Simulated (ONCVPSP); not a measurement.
V (Z = 23): ONCV pseudisation with PBE, scalar-relativistic reference atom.

The input file (ONCVPSP 4.0.1):

```
# ATOM AND REFERENCE CONFIGURATION
# atsym  z   nc   nv     iexc    psfile
  V 23.00    5    2        4      upf
#
#   n    l    f
    1    0    2.00
    2    0    2.00
    2    1    6.00
    3    0    2.00
    3    1    6.00
    3    2    3.00
    4    0    1.50
#
# PSEUDOPOTENTIAL AND OPTIMIZATION
# lmax
    3
#
#   l,   rc,      ep,       ncon, nbas, qcut
    0    2.00    0.00    3    7    2.90
    1    1.90    0.17    4    8    3.70
    2    2.40    0.00    4    9    5.60
    3    1.85    0.33    4    7    6.30
#
# LOCAL POTENTIAL
# lloc, lpopt,  rc(5),   dvloc0
    4    5    1.50    6.00
#
# VANDERBILT-KLEINMAN-BYLANDER PROJECTORs
# l, nproj, debl
    0    2    3.90
    1    2    3.10
    2    3    1.90
    3    2    3.10
#
# MODEL CORE CHARGE
# icmod, fcfact, rcfact
    0    0.00    0.00
#
# LOG DERIVATIVE ANALYSIS
# epsh1, epsh2, depsh
   -2.00    5.00    0.02
#
# OUTPUT GRID
# rlmax, drl
    6.00    0.01
#
# TEST CONFIGURATIONS
# ncnf
    4
# nvcnf
#   n    l    f
    2
    3    2    3.00
    4    0    2.00
#
    2
    3    2    3.00
    4    0    1.00
#
    2
    3    2    3.00
    4    0    0.00
#
    2
    3    2    3.50
    4    0    1.50
#
```

Command:

```bash
oncvpsp.x < V.dat > V.out
```

Output (shortened: citation, most of the input echo, consistency checks and plot data are left out):

```
ONCVPSP  (Optimized Norm-Conservinng Vanderbilt PSeudopotential)
scalar-relativistic version 4.0.1

#   n    l    f        energy (Ha)
    1    0    2.00    -1.9728227E+02
    2    0    2.00    -2.2278099E+01
    2    1    6.00    -1.8622439E+01
    3    0    2.00    -2.7140387E+00
    3    1    6.00    -1.7516538E+00
    3    2    3.00    -3.2086948E-01
    4    0    1.50    -2.8308301E-01

Reference configufation results
  iterations    24
  all-electron total energy (Ha)   -9.48891591D+02

Begin loop to  construct optimized pseudo wave functions
and semi-local pseudopoentials for all angular momenta

   Wellstate for l =  0  n =  6
     eigenvalue =   3.6169
     asymptotic potential =   4.1169
     half-point radius =  3.2423

Calculating optimized projector #   1

 for l=   0

    Fraction of norm inside rc  0.131332
    Optimizing pswf for qcut=   2.90 a_B^-1,  ecut=   4.22 Ha
    Residual kinetic energy error=  6.31D-04 Ha

    Energy error per electron        Cutoff
         Ha          eV             Ha
         0.01000     0.27211        1.81
         0.00100     0.02721        3.28
         0.00010     0.00272       32.30
         0.00001     0.00027       45.24

Calculating optimized projector #   2

 for l=   0

    Fraction of norm inside rc  0.122832
    Optimizing pswf for qcut=   2.90 a_B^-1,  ecut=   4.22 Ha
    Residual kinetic energy error=  2.35D-01 Ha

    Energy error per electron        Cutoff
         Ha          eV             Ha
         0.01000     0.27211       35.81
         0.00100     0.02721       58.53
         0.00010     0.00272       75.85

   Wellstate for l =  1  n =  4
     eigenvalue =   0.1700
     asymptotic potential =   0.6700
     half-point radius =  2.9738

   Wellstate for l =  1  n =  6
     eigenvalue =   3.2700
     asymptotic potential =   3.7700
     half-point radius =  3.5045

Calculating optimized projector #   1

 for l=   1

    Fraction of norm inside rc  0.160256
    Optimizing pswf for qcut=   3.70 a_B^-1,  ecut=   6.86 Ha
    Residual kinetic energy error=  2.79D-02 Ha

    Energy error per electron        Cutoff
         Ha          eV             Ha
         0.01000     0.27211       19.60
         0.00100     0.02721       53.49
         0.00010     0.00272       68.92
         0.00001     0.00027      101.79

Calculating optimized projector #   2

 for l=   1

    Fraction of norm inside rc  0.132164
    Optimizing pswf for qcut=   3.70 a_B^-1,  ecut=   6.86 Ha
    Residual kinetic energy error=  2.86D-01 Ha

    Energy error per electron        Cutoff
         Ha          eV             Ha
         0.01000     0.27211       17.12
         0.00100     0.02721       67.38
         0.00010     0.00272       78.23
         0.00001     0.00027      113.00

   Wellstate for l =  2  n =  5
     eigenvalue =   1.5791
     asymptotic potential =   2.0791
     half-point radius =  3.9327

   Wellstate for l =  2  n =  6
     eigenvalue =   3.4791
     asymptotic potential =   3.9791
     half-point radius =  3.7397

Calculating optimized projector #   1

 for l=   2

    Fraction of norm inside rc  0.888177
    Optimizing pswf for qcut=   5.61 a_B^-1,  ecut=  15.72 Ha
    Residual kinetic energy error=  1.43D-04 Ha

    Energy error per electron        Cutoff
         Ha          eV             Ha
         0.01000     0.27211       11.83
         0.00100     0.02721       13.94
         0.00010     0.00272       18.09
         0.00001     0.00027       52.18

Calculating optimized projector #   2

 for l=   2

    Fraction of norm inside rc  0.313094
    Optimizing pswf for qcut=   5.61 a_B^-1,  ecut=  15.72 Ha
    Residual kinetic energy error=  3.56D-03 Ha

    Energy error per electron        Cutoff
         Ha          eV             Ha
         0.01000     0.27211       14.35
         0.00100     0.02721       28.84
         0.00010     0.00272       65.21
         0.00001     0.00027       79.15

Calculating optimized projector #   3

 for l=   2

    Fraction of norm inside rc  0.200631
    Optimizing pswf for qcut=   5.61 a_B^-1,  ecut=  15.72 Ha
    Residual kinetic energy error=  3.82D-02 Ha

    Energy error per electron        Cutoff
         Ha          eV             Ha
         0.01000     0.27211       18.32
         0.00100     0.02721       51.33
         0.00010     0.00272       79.46
         0.00001     0.00027       87.44

   Wellstate for l =  3  n =  4
     eigenvalue =   0.3300
     asymptotic potential =   0.8300
     half-point radius =  6.6437

   Wellstate for l =  3  n =  6
     eigenvalue =   3.4300
     asymptotic potential =   3.9300
     half-point radius =  3.7380

Calculating optimized projector #   1

 for l=   3

    Fraction of norm inside rc  0.008118
    Optimizing pswf for qcut=   6.30 a_B^-1,  ecut=  19.86 Ha
    Residual kinetic energy error=  1.89D-06 Ha

    Energy error per electron        Cutoff
         Ha          eV             Ha
         0.01000     0.27211        1.86
         0.00100     0.02721        5.47
         0.00010     0.00272       11.20
         0.00001     0.00027       16.45

Calculating optimized projector #   2

 for l=   3

    Fraction of norm inside rc  0.177021
    Optimizing pswf for qcut=   6.30 a_B^-1,  ecut=  19.86 Ha
    Residual kinetic energy error=  2.87D-03 Ha

    Energy error per electron        Cutoff
         Ha          eV             Ha
         0.01000     0.27211       16.78
         0.00100     0.02721       22.92
         0.00010     0.00272       60.89
         0.00001     0.00027       73.88

Construct Vanderbilt / Kleinmman-Bylander projectors

B matrix Hermiticity error, ll=   0
   1   2   -1.4867E-04

  Orthonormal projector coefficients  7.5193E+00  1.2601E+00

B matrix Hermiticity error, ll=   1
   1   2   -1.5178E-04

  Orthonormal projector coefficients -7.2884E+00  2.8454E+00

B matrix Hermiticity error, ll=   2
   1   2   -1.0008E-04
   1   3    1.3771E-04
   2   3    1.1463E-04

  Orthonormal projector coefficients -6.9156E+00 -4.2015E+00 -1.3678E+00

B matrix Hermiticity error, ll=   3
   1   2   -1.7579E-05

  Orthonormal projector coefficients -5.1456E+00 -8.5033E-01

Pseudoatom total energy   -5.484779

Diagnostic tests using Vanderbilt-Kleinman-Bylander pseudopotentials
  1 or more projectors used as specified by nproj input data

   l    rcore       rmatch      e in        delta e   norm test  slope test

   0   2.0043951   2.0652528  -0.2830830  -0.0000285   0.9999087   1.0002203
   0   2.0043951   2.0652528   3.6169170   0.0000215   1.0004308   1.0004308

   1   1.9107307   1.9687446   0.1700000   0.0000078   1.0005130   1.0005130
run_diag: lschvkbbe ERROR   2   2   1  60  3.27000000E+00  2.89300000E+00
   1   1.9107307   1.9687446   3.2700000  -0.3770000   0.4293169   0.9530013

   2   2.4127967   2.4860544  -0.3208695  -0.0000009   1.0000440   1.0000474
   2   2.4127967   2.4860544   1.5791305   0.0000093   1.0000965   1.0000965
   2   2.4127967   2.4860544   3.4791305   0.0000300   1.0001502   1.0001502

   3   1.8544263   1.9107307   0.3300000   0.0000167   1.0000269   1.0000269
   3   1.8544263   1.9107307   3.4300000   0.0000045   1.0002036   1.0002036

 Testing for bound ghosts
   n   l    E NL Schr. Eq   E Basis Diag.   E Cutoff

   1   0       -0.283112       -0.265043     64.48

       1                       -0.712343     81.80  WARNING - GHOST(-)
   2   1       -0.146472       -0.081683     81.80

   3   2       -0.320870       -0.320725     95.31

 Testing for highly-localized positive-energy ghosts
       l    <radius>/rc     E Basis Diag.   E Cutoff

       0        0.927149        4.499225     64.48  WARNING - GHOST(+)

Test configuration 0

   n   l     f        eae           eps        diff
   1   0  2.0000 -197.28227323
   2   0  2.0000  -22.27809908
   2   1  6.0000  -18.62243922
   3   0  2.0000   -2.71403874
   3   1  6.0000   -1.75165382
   3   2  3.0000   -0.32086948   -0.32087043   -9.46D-07
   4   0  1.5000   -0.28308301   -0.28311151   -2.85D-05

    Total energies and differences
      AE_ref= -9.48891591D+02  AE_tst= -9.48891591D+02  dif=  0.00D+00
      PS_ref= -5.48477859D+00  PS_tst= -5.48477859D+00  dif= -3.91D-14
      PSP excitation error=  3.91D-14

Test configuration 1

   n   l     f        eae           eps        diff
   1   0  2.0000 -197.14807409
   2   0  2.0000  -22.14661950
   2   1  6.0000  -18.49072643
   3   0  2.0000   -2.58110520
   3   1  6.0000   -1.61848644
   3   2  3.0000   -0.18979533   -0.18913398    6.61D-04
   4   0  2.0000   -0.17280409   -0.17311051   -3.06D-04

    Total energies and differences
      AE_ref= -9.48891591D+02  AE_tst= -9.49005210D+02  dif= -1.14D-01
      PS_ref= -5.48477859D+00  PS_tst= -5.59850816D+00  dif= -1.14D-01
      PSP excitation error=  1.11D-04

Test configuration 2

   n   l     f        eae           eps        diff
   1   0  2.0000 -197.43076835
   2   0  2.0000  -22.42319692
   2   1  6.0000  -18.76782757
   3   0  2.0000   -2.86038284
   3   1  6.0000   -1.89813177
   3   2  3.0000   -0.46424935   -0.46473464   -4.85D-04
   4   0  1.0000   -0.40059060   -0.39964188    9.49D-04

    Total energies and differences
      AE_ref= -9.48891591D+02  AE_tst= -9.48720952D+02  dif=  1.71D-01
      PS_ref= -5.48477859D+00  PS_tst= -5.31431114D+00  dif=  1.70D-01
      PSP excitation error=  1.71D-04

Test configuration 3

   n   l     f        eae           eps        diff
   1   0  2.0000 -197.76674271
   2   0  2.0000  -22.75059963
   2   1  6.0000  -19.09595418
   3   0  2.0000   -3.18898994
   3   1  6.0000   -2.22640120
   3   2  3.0000   -0.78337509   -0.78266567    7.09D-04

    Total energies and differences
      AE_ref= -9.48891591D+02  AE_tst= -9.48195594D+02  dif=  6.96D-01
      PS_ref= -5.48477859D+00  PS_tst= -4.79291040D+00  dif=  6.92D-01
      PSP excitation error=  4.13D-03

Test configuration 4

   n   l     f        eae           eps        diff
   1   0  2.0000 -197.07383086
   2   0  2.0000  -22.06034481
   2   1  6.0000  -18.40556099
   3   0  2.0000   -2.50566355
   3   1  6.0000   -1.54618891
   3   2  3.5000   -0.13250103   -0.13555534   -3.05D-03
   4   0  1.5000   -0.15585122   -0.15507961    7.72D-04

    Total energies and differences
      AE_ref= -9.48891591D+02  AE_tst= -9.49003198D+02  dif= -1.12D-01
      PS_ref= -5.48477859D+00  PS_tst= -5.59737104D+00  dif= -1.13D-01
      PSP excitation error=  9.85D-04
```

Note: ghosts flagged at negative energy: p at -19.4 eV; GHOST(+) flagged for s at 122.4 eV. A true bound ghost makes a file unfit for plane-wave use.

The run took about 3.8 s on one core of a shared server CPU.
